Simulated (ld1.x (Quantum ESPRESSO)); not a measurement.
**What one change does to a pseudopotential (astatine, TM)**

* Element: astatine (At)
* Generator: ld1.x (Quantum ESPRESSO) 7.5
* Type: norm-conserving Troullier–Martins (Kleinman–Bylander form)
* Functional: LDA (PZ)
* Relativity: scalar-relativistic
* Frozen core: [Xe] 4f14 5d10
* Valence charge: 7
* Reference configuration: 6s2 6p5
* Partial waves: 6s (bound): rc 1.35 bohr; 6p (bound): rc 1.70 bohr
* Local potential: the p channel
* Core correction: Bessel-smoothed model core inside 1.20 bohr

All-electron outer shells of the reference configuration (LDA (PZ), scalar-relativistic, ld1.x):

```csv
shell,level (eV),outermost node (bohr),outermost maximum (bohr)
5p,-116.90,0.46,0.81
5d,-39.73,0.49,0.97
6s,-19.66,0.93,1.70
6p,-6.85,1.07,2.16
```

Change: wave 6p (bound): rc 1.70 bohr becomes 6p (bound): rc 2.54 bohr.

Cutoffs: the cutoffs (Ry, on a coarse ladder) from which the occupation-weighted sum of valence levels, in a spherical-Bessel basis at the reference potential, stays within 10 and 1 mRy of its value at 400 Ry; they do not see the model core or the augmentation charge, which bear on the density cutoff. Errors are all-electron minus pseudo energies relative to the spin-unpolarised reference configuration.

What does the change do?

The potential gets neither clearly harder nor softer (110 Ry and 200 Ry → 100 Ry and 200 Ry); the bound ghost in s disappears; of the 9 tests that both files solve, the error grows in 4 and shrinks in 2 by more than 15 % and 0.3 meV (median size 24.6 → 32.4 meV).

```tsv
quantity	base	changed
cutoff, loose	110 Ry	100 Ry
cutoff, tight	200 Ry	200 Ry
loose cutoff by channel (10 mRy a level)	s 45 Ry, p 35 Ry	s 45 Ry, p 10 Ry
bound ghosts	s	none
error for 6s2 6p4, meV [ΔE 10.69 eV]	-5.7	-7.2
error for 6s2 6p3, meV [ΔE 29.65 eV]	-28	-32
error for 6s2 6p2, meV [ΔE 57.61 eV]	-103	-104
error for 6s1 6p6, meV [ΔE 12.98 eV]	-25	-39
error for 6s2 6p1, meV [ΔE 95.13 eV]	-303	-268
error for 6s2 6p4.5, meV [ΔE 4.37 eV]	-2.0	-2.4
error for 6s1 6p5, meV [ΔE 24.33 eV]	-32	-50
error for 6s2 6p5 (spin-polarised), meV [ΔE -0.11 eV]	-0.7	-0.2
error for 6s2 6p4 (spin-polarised), meV [ΔE 10.18 eV]	-12	-9.7
```

 A true bound ghost makes a file unfit for plane-wave use even where its test errors are small: the radial tests pick states by their node count and pass the ghost by.

Two timed runs behind this needed 2 s of wall time each, on one thread (processor not recorded).
